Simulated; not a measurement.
# Nudged elastic band run: H₃OSTe, charge +1

The input (input.yaml):

```yaml
crystal:
  periodic: [false, false, false]
  atoms:
    - { symbol: O, position_ang: [-1.19387, 0.359078, -0.586321] }
    - { symbol: S, position_ang: [0.673329, -0.803682, -0.570965] }
    - { symbol: Te, position_ang: [1.297754, -0.960257, 1.616997] }
    - { symbol: H, position_ang: [-1.912217, -0.180001, -0.969187] }
    - { symbol: H, position_ang: [-1.092128, 1.138651, -1.165207] }
    - { symbol: H, position_ang: [2.227134, 0.446211, 1.674672] }
total_charge: 1
basis:
  gaussian: { orbitals: def2-SVP }
hamiltonian:
  xc: b3lyp
  dispersion: d4
neb:
  order_check: false
  images: 8
  f_tol: 0.05
  max_iterations: 48
  climbing: false
  final_atoms:
    - { symbol: O, position_ang: [-1.06365561, 0.46363457, -0.48778324] }
    - { symbol: S, position_ang: [1.1899169, -0.63740127, 0.0169448] }
    - { symbol: Te, position_ang: [1.2127854, -1.67231585, 2.06626179] }
    - { symbol: H, position_ang: [-1.61656899, -0.13297971, -1.01878213] }
    - { symbol: H, position_ang: [-1.11429013, 1.31612527, -0.95267339] }
    - { symbol: H, position_ang: [1.39181443, 0.66293699, 0.37602117] }
  initial_path:
    images:
      - { positions_ang: [[-1.19387, 0.359078, -0.586321], [0.673329, -0.803682, -0.570965], [1.297754, -0.960257, 1.616997], [-1.912217, -0.180001, -0.969187], [-1.092128, 1.138651, -1.165207], [2.227134, 0.446211, 1.674672]] }
      - { positions_ang: [[-1.16132397, 0.35333205, -0.55492751], [0.7175354, -0.76472892, -0.52384797], [1.27698055, -0.9643111, 1.66516354], [-1.85330672, -0.18788842, -0.97068636], [-1.05838346, 1.15008251, -1.10372523], [2.0785002, 0.41351387, 1.48801254]] }
      - { positions_ang: [[-1.12877793, 0.34758611, -0.52353402], [0.7617418, -0.72577583, -0.47673094], [1.2562071, -0.9683652, 1.71333008], [-1.79439644, -0.19577584, -0.97218572], [-1.02463892, 1.16151402, -1.04224347], [1.92986639, 0.38081675, 1.30135307]] }
      - { positions_ang: [[-1.0962319, 0.34184016, -0.49214053], [0.8059482, -0.68682275, -0.42961391], [1.23543366, -0.97241931, 1.76149663], [-1.73548617, -0.20366326, -0.97368508], [-0.99089438, 1.17294554, -0.9807617], [1.78123259, 0.34811962, 1.11469361]] }
      - { positions_ang: [[-1.06368586, 0.33609421, -0.46074704], [0.8501546, -0.64786966, -0.38249688], [1.21466021, -0.97647341, 1.80966317], [-1.67657589, -0.21155068, -0.97518445], [-0.95714984, 1.18437705, -0.91927994], [1.63259878, 0.3154225, 0.92803414]] }
      - { positions_ang: [[-1.0492176, 0.34771161, -0.4497984], [0.90755326, -0.62939403, -0.31717357], [1.20521925, -1.05559106, 1.85958148], [-1.64372611, -0.2063261, -0.98069502], [-0.9596123, 1.20409641, -0.89566509], [1.5397855, 0.33950316, 0.7837396]] }
      - { positions_ang: [[-1.0528271, 0.37669235, -0.45929461], [0.97814417, -0.63139584, -0.23364398], [1.20711079, -1.20977226, 1.91125156], [-1.63693683, -0.1879895, -0.9902168], [-0.99828176, 1.23210363, -0.90991717], [1.50279273, 0.42036162, 0.68180999]] }
      - { positions_ang: [[-1.0564366, 0.40567309, -0.46879082], [1.04873508, -0.63339765, -0.15011439], [1.20900232, -1.36395346, 1.96292164], [-1.63014755, -0.16965291, -0.99973857], [-1.03695122, 1.26011084, -0.92416924], [1.46579997, 0.50122008, 0.57988039]] }
      - { positions_ang: [[-1.06004611, 0.43465383, -0.47828703], [1.11932599, -0.63539946, -0.06658479], [1.21089386, -1.51813465, 2.01459172], [-1.62335827, -0.15131631, -1.00926035], [-1.07562067, 1.28811806, -0.93842131], [1.4288072, 0.58207854, 0.47795078]] }
      - { positions_ang: [[-1.06365561, 0.46363457, -0.48778324], [1.1899169, -0.63740127, 0.0169448], [1.2127854, -1.67231585, 2.06626179], [-1.61656899, -0.13297971, -1.01878213], [-1.11429013, 1.31612527, -0.95267339], [1.39181443, 0.66293699, 0.37602117]] }
```

Run as:

```bash
$ dft run input.yaml --threads 1 --pin off --max-ram 2048MiB --backend cpu --events-out ev --progress --plain --runs-dir out
```

Output, in part (warnings, iteration lines, the closing report on the highest movable image, with atoms numbered from 0):

```
NEB end point (image 0): max|allowed force component| = 1.696e-2 eV/Å (the criterion of neb.relax_end_points is 1.000e-2)
NEB end point (image 9): max|allowed force component| = 1.759e-2 eV/Å (the criterion of neb.relax_end_points is 1.000e-2)
NEB iter   1: max|band force component| = 3.022e0 eV/Å  barrier→ = 1.7102 eV  barrier← = 1.6573 eV  Δτ_max = 0.1996 Å  (291 SCF iters)
NEB iter   2: max|band force component| = 7.388e-1 eV/Å  barrier→ = 1.4887 eV  barrier← = 1.4358 eV  Δτ_max = 0.0639 Å  (265 SCF iters)
NEB iter   3: max|band force component| = 2.104e-1 eV/Å  barrier→ = 1.4801 eV  barrier← = 1.4272 eV  Δτ_max = 0.0272 Å  (265 SCF iters)
NEB iter   4: max|band force component| = 1.053e-1 eV/Å  barrier→ = 1.4730 eV  barrier← = 1.4201 eV  Δτ_max = 0.0191 Å  (264 SCF iters)
NEB iter   5: max|band force component| = 6.498e-2 eV/Å  barrier→ = 1.4681 eV  barrier← = 1.4152 eV  Δτ_max = 0.0116 Å  (257 SCF iters)
NEB iter   6: max|band force component| = 2.733e-2 eV/Å  barrier→ = 1.4652 eV  barrier← = 1.4123 eV  Δτ_max = 0.0000 Å  (531 SCF iters)
Total energy: -20212.62899733 eV, -742.8004150400 hartree
Atom 0 at    -1.143712     0.398632    -0.510438 Å, force    -0.012605     0.027153    -0.011860 eV/Å
Atom 1 at     0.960451    -0.610473    -0.308537 Å, force     0.160338     0.146693     0.155657 eV/Å
Atom 2 at     1.323635    -1.132281     1.972627 Å, force    -0.021438    -0.153944     0.167421 eV/Å
Atom 3 at    -1.742821    -0.177876    -1.019056 Å, force    -0.006751    -0.000040     0.002784 eV/Å
Atom 4 at    -1.075267     1.224279    -1.024088 Å, force    -0.016330     0.000354     0.002376 eV/Å
Atom 5 at     1.677717     0.297720     0.889481 Å, force    -0.103214    -0.020216    -0.316379 eV/Å
Dipole moment:    -0.478334     0.375531    -0.643544 e Å
```

The forces met the threshold. No image climbed, so the highest image needn't sit at the top of the path. The orbitals stay closed-shell, which can raise the energy where a bond breaks towards radicals; this wasn't checked here. Limits of this set-up: the dipole of an ion depends on the origin.

Final band (atoms are numbered from 1 in the order of the input):

```csv
image,path coordinate (Å),energy (eV),Te3–H6 (Å),S2–H6 (Å)
0,0.00,0.00,1.69,3.00
1,0.27,0.02,1.68,2.91
2,0.53,0.19,1.66,2.64
3,0.80,0.62,1.65,2.33
4,1.07,1.19,1.70,2.00
5,1.34,1.47,1.83,1.67
6,1.60,0.99,2.09,1.42
7,1.87,0.45,2.41,1.35
8,2.14,0.12,2.72,1.36
9,2.41,0.05,2.89,1.36
```

The run took 2.3 min on 1 thread of Arm Neoverse V2 (shared host), peak memory 0.15 GiB.
